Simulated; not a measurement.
Pu3+, configuration [Rn] 5f5. All-electron calculation, Dirac Kohn-Sham, exchange-only LDA, spin-unpolarised, spherical densities, finite nucleus; open shells are shared between the two j in proportion to 2j + 1; Fermi nuclear charge, rms radius 5.8948 fm. Program: a radial shooting solver on a logarithmic mesh with Libxc functionals.

Normalised radial functions P(r) = r R(r) (large component), r in bohr:

r,5d3/2
0.002687,0.0007
0.003612,0.0014
0.004856,0.0028
0.006529,0.0056
0.008778,0.0112
0.01171,0.0219
0.01574,0.0429
0.02116,0.0816
0.02845,0.1476
0.03825,0.2489
0.05102,0.3745
0.0686,0.4882
0.09223,0.4902
0.124,0.2640
0.1654,-0.1843
0.2223,-0.6374
0.2989,-0.6509
0.4019,-0.0259
0.5404,0.8458
0.7207,1.2804
0.969,1.0631
1.303,0.5512
1.752,0.1789
2.355,0.0340
3.141,0.0035
4.223,0.0001
5.677,0.0000

5d3/2: eigenvalue -136.97 eV, 2 radial nodes at r = 0.149, 0.406 bohr, <r> = 0.827 bohr, 90 % of the charge inside 1.20 bohr.

Cost: the calculation behind this took 0.26 s (wall time) on one thread (processor not recorded).
